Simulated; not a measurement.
Results of a calculation; reference values are marked as such.
Problem. Level of theory: scalar-relativistic Kohn-Sham, LDA (Slater exchange, Perdew-Wang correlation), spin-polarised, spherical densities, finite nucleus; open shells are filled with parallel spins first (spin-orbit coupling, left out, can overturn this in heavy ions); Fermi nuclear charge, rms radius of each element as measured or else 0.836 A^(1/3) + 0.57 fm (a radial shooting solver on a logarithmic mesh with Libxc functionals). Response by self-consistent Sternheimer equations with the Hartree and adiabatic LDA kernel, the relativistic mass of each level held fixed and spin-orbit coupling left out. For heavy and open-shell atoms this level of theory can miss by tens of per cent. Rank U, U5+, U2+, U4+, U3+, U+, U6+ (NIST ground configurations) by static dipole polarisability, largest first.

Solution. U 145.8, U+ 77.63, U2+ 26.58, U3+ 11.41, U4+ 7.781, U5+ 6.044, U6+ 4.970 bohr^3.

Timing: 7 timed runs behind this took 3.4 to 5 s of wall time each (median 3.8 s), on one thread (processor not recorded).
